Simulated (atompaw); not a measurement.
# Pseudopotential generation for Fr (Z = 87): PAW (atompaw), LDA (PW92), scalar-relativistic.

atompaw 4.2.0.5 input, output lines left out:

```
Fr 87
LDA-PW scalarrelativistic loggrid 2001 logderivrange -4 5 226
7 7 6 4 0 0
7 0 1
7 1 0
6 2 0
0 0 0
c
c
c
c
c
v
v
c
c
c
c
v
v
c
c
c
v
c
2
3.00 2.40 2.85 2.30
n
n
y
2.9
n
modrrkj vanderbiltortho sinc
bessel
2.65
3.00
2.65
3.00
3.00
3.00
```

All-electron outer shells of the reference configuration (LDA (PW92), scalar-relativistic, ld1.x):

```tsv
shell	level (eV)	outermost node (bohr)	outermost maximum (bohr)
5p	-143.57	0.44	0.79
5d	-57.70	0.47	0.91
6s	-28.70	0.88	1.58
6p	-12.34	1.01	1.93
7s	-2.33	2.12	4.52
7p	-0.65	2.80	6.83
6d	-0.31	1.29	4.36
```

What the tests gave:

| Item | Value |
| --- | --- |
| Cutoffs needed | 8 Ry and 15 Ry (the cutoffs (Ry, on a coarse ladder) from which the occupation-weighted sum of valence levels, in a spherical-Bessel basis at the reference potential, stays within 10 and 1 mRy of its value at 400 Ry) |
| Ghost test | no extra level below or beside the all-electron valence levels (s, p, d, f tested) (spherical-Bessel basis up to 400 Ry, 20 bohr box) |
| Lowest eigenvalue of the overlap operator | 0.45 (s channel) |
| Overlap eigenvalues printed by atompaw (projector basis) | 0.291, 0.41, 1.02, 34, 49.1, 442 |
| Share of each valence orbital outside the PAW sphere | 6s 3 %, 7s 93 %, 6p 16 %, 7p 98 %, 6d 89 % |

Generation and tests took about 85 s on one core of a shared server CPU.
